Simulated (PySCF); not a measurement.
# Deuteron quadrupole couplings in `CCN1[SiH2]CN[Si@H]1C`

C4H14N2Si2.
Cartesian coordinates in Å at the GFN2-xTB level; atoms count from 1:
```xyz
22
C4H14N2Si2 angstrom
C      2.332    0.853   -1.092
C      1.611    0.776    0.251
N      0.469   -0.103    0.216
Si     0.594   -1.798    0.477
C     -1.248   -2.221    0.240
N     -1.969   -0.968    0.162
Si    -1.103    0.428   -0.322
C     -1.718    1.970    0.584
H      1.653    1.218   -1.857
H      3.186    1.523   -1.025
H      2.679   -0.136   -1.381
H      1.280    1.778    0.539
H      2.310    0.417    1.012
H      1.096   -2.068    1.829
H      1.418   -2.510   -0.513
H     -1.391   -2.817   -0.669
H     -1.641   -2.817    1.068
H     -2.953   -1.071   -0.027
H     -1.072    0.690   -1.781
H     -1.131    2.837    0.303
H     -2.749    2.179    0.324
H     -1.660    1.859    1.662
```

Level: PBE0/pcSseg-1 (PySCF, non-relativistic); Q(2H) = 0.00286 b; rigid geometry, the same for H and D, with no vibrational averaging.

**Question.** Rank these positions by the coupling χzz of a deuteron there, largest first.
A. H16 (methylene hydrogen)
B. H20 (methyl hydrogen)
C. H18 (N–H hydrogen)
D. H19 (Si–H hydrogen)
E. H10 (methyl hydrogen)
F. H15 (Si–H hydrogen)

**Answer.** C (288 kHz), B (221 kHz), E (213 kHz), A (201 kHz), F (104 kHz), D (99 kHz).

**Question.** Give the electric field gradient Vzz (the principal value of largest size), its asymmetry and the 2H coupling at each hydrogen.

**Answer.** 
```tsv
atom	bonded to	bond length (Å)	Vzz (au)	η	χzz (kHz)
H9	C1	1.087	0.3155	0.03	212
H10	C1	1.088	0.3165	0.02	213
H11	C1	1.087	0.3152	0.03	212
H12	C2	1.094	0.2963	0.06	199
H13	C2	1.094	0.2950	0.06	198
H14	Si4	1.468	0.1586	0.03	107
H15	Si4	1.472	0.1551	0.02	104
H16	C5	1.096	0.2984	0.06	201
H17	C5	1.093	0.3058	0.06	205
H18	N6	1.007	0.4285	0.18	288
H19	Si7	1.482	0.1481	0.01	99
H20	C8	1.085	0.3292	0.01	221
H21	C8	1.084	0.3308	0.01	222
H22	C8	1.085	0.3281	0.03	220
```

**Question.** Average by the element that carries the hydrogen.

**Answer.** on C: 210 kHz over 10 positions, mean bond length 1.089 Å; on Si: 103 kHz over 3 positions, mean bond length 1.474 Å; on N: 288 kHz over 1 position, mean bond length 1.007 Å.

**Question.** How does χzz go with the bond length over the 10 C–H bonds?

**Answer.** A straight-line fit has a slope of -19.0 kHz for each 0.01 Å, with a correlation coefficient of -0.96, over lengths from 1.084 to 1.096 Å. The longer bonds have the smaller couplings here.

**Question.** A static deuteron (I = 1) shows a doublet split by (3/2)χ, (3/4)χ(1 + η) and (3/4)χ(1 − η) with the field along z, y and x of the gradient. What are these for H11?

**Answer.** With |χ| = 211.8 kHz and η = 0.025: 318, 163 and 155 kHz, to first order and without motion.

The structure is a single GFN2-xTB conformer in the gas phase; no vibrational or solvent corrections. GFN2-xTB bond lengths can be off by several hundredths of an ångström, more for odd bonds, and the gradients follow them. The small basis limits the accuracy of the gradients.

The PBE0/pcSseg-1 NMR shielding run behind this (22 atoms in its input) took 62 s on one thread of Arm Neoverse V1, with a peak memory of 1 GiB. The host was shared with other jobs, which can slow a run.
